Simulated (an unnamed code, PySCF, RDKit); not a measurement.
Dimer: CH4O (SMILES CO) (first 6 atoms) with CH6Si (SMILES C[SiH3]); geometry from B3LYP-D3(BJ)/def2-TZVP.
(charge 0, multiplicity 1):
```xyz
14

C      0.337    -0.271    -0.276
O      0.530     0.784     0.658
H     -0.214    -1.109     0.162
H      1.327    -0.621    -0.565
H     -0.186     0.071    -1.176
H     -0.331     1.108     0.943
C      1.312     0.353     3.991
Si    -0.407    -0.299     3.649
H      1.780     0.659     3.055
H      1.932    -0.415     4.458
H      1.278     1.213     4.662
H     -1.261     0.743     3.018
H     -1.081    -0.713     4.906
H     -0.376    -1.473     2.743
```

Monomers are frozen at their geometry in the pair; levels with a basis set take the counterpoise correction. Rows marked so take none.

Correlated levels freeze the cores. Rows in 6-311+G**, STO-3G carry no dispersion term and start afresh at each structure.

The values were computed with the unnamed code (Gaussian orbitals); PySCF for 6-311+G** rows, STO-3G rows, the dispersion terms; RDKit for the force fields. Each number belongs to the level named beside it.

```csv
level,interaction energy (meV)
MMFF94,-0.3
HF/STO-3G (no counterpoise),10.9
B97M-V/def2-TZVPPD,-131.2
B3LYP/6-311+G** (no counterpoise),-36.8
BHLYP-D4/def2-TZVPPD,-125.1
CAM-B3LYP-D3(BJ)/def2-TZVPPD,-123.3
wB97M-V/def2-TZVPPD,-123.1
MP2/aug-cc-pV(T+d)Z,-109.8
SCS-MP2/aug-cc-pV(D+d)Z,…
```

Q: Some entries are withheld; supply them.

A: 
- SCS-MP2/aug-cc-pV(D+d)Z, interaction energy (meV): -68.4

The unnamed code is an electronic-structure program.
